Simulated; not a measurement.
All-electron atom: Cd+ in [Kr] 4d10 5s1. All-electron calculation, scalar-relativistic Kohn-Sham, LB94 model potential, spin-polarised, spherical densities, finite nucleus; open shells are filled with parallel spins first (spin-orbit coupling, left out, can overturn this in heavy ions); Fermi nuclear charge, rms radius 4.6087 fm. Program: a radial shooting solver on a logarithmic mesh with Libxc functionals.

Normalised radial functions P(r) = r R(r), r in bohr:

```
   r/bohr * 4s down (the largest magnitude, 1.23, reaches the edge; | marks zero)
 0.002896                             |  *
 0.003371                             |  *
 0.003893                             |  *
 0.004496                             |   *
 0.005192                             |   *
 0.005997                             |   *
 0.006981                             |    *
 0.008062                             |    *
 0.009311                             |     *
  0.01075                             |     *
  0.01252                             |     *
  0.01446                             |     *
   0.0167                             |     *
  0.01928                             |     *
  0.02227                             |    *
  0.02592                             |   *
  0.02994                             |  *
  0.03458                             |*
  0.03993                            *|
  0.04612                          *  |
  0.05369                        *    |
    0.062                      *      |
  0.07161                    *        |
   0.0827                   *         |
  0.09551                   *         |
   0.1112                     *       |
   0.1284                        *    |
   0.1483                            *|
   0.1713                             |   *
   0.1978                             |        *
   0.2303                             |             *
   0.2659                             |              *
   0.3071                             |             *
   0.3547                             |         *
   0.4096                             | *
   0.4768                      *      |
   0.5507             *               |
    0.636      *                      |
   0.7345  *                          |
   0.8483  *                          |
   0.9875     *                       |
     1.14          *                  |
    1.317               *             |
    1.521                    *        |
    1.771                        *    |
    2.045                           * |
    2.362                            *|
    2.728                             *
     3.15                             *
    3.667                             *
    4.235                             *
    4.891                             *
    5.649                             *
    6.524                             *
    7.595                             *
    8.771                             *
    10.13                             *
```

4s down: eigenvalue -121.43 eV, 3 radial nodes at r = 0.0381, 0.152, 0.424 bohr, <r> = 0.878 bohr, 90 % of the charge inside 1.28 bohr.

Time and hardware: the run behind this needed 6.3 s of wall time on one thread (processor not recorded).
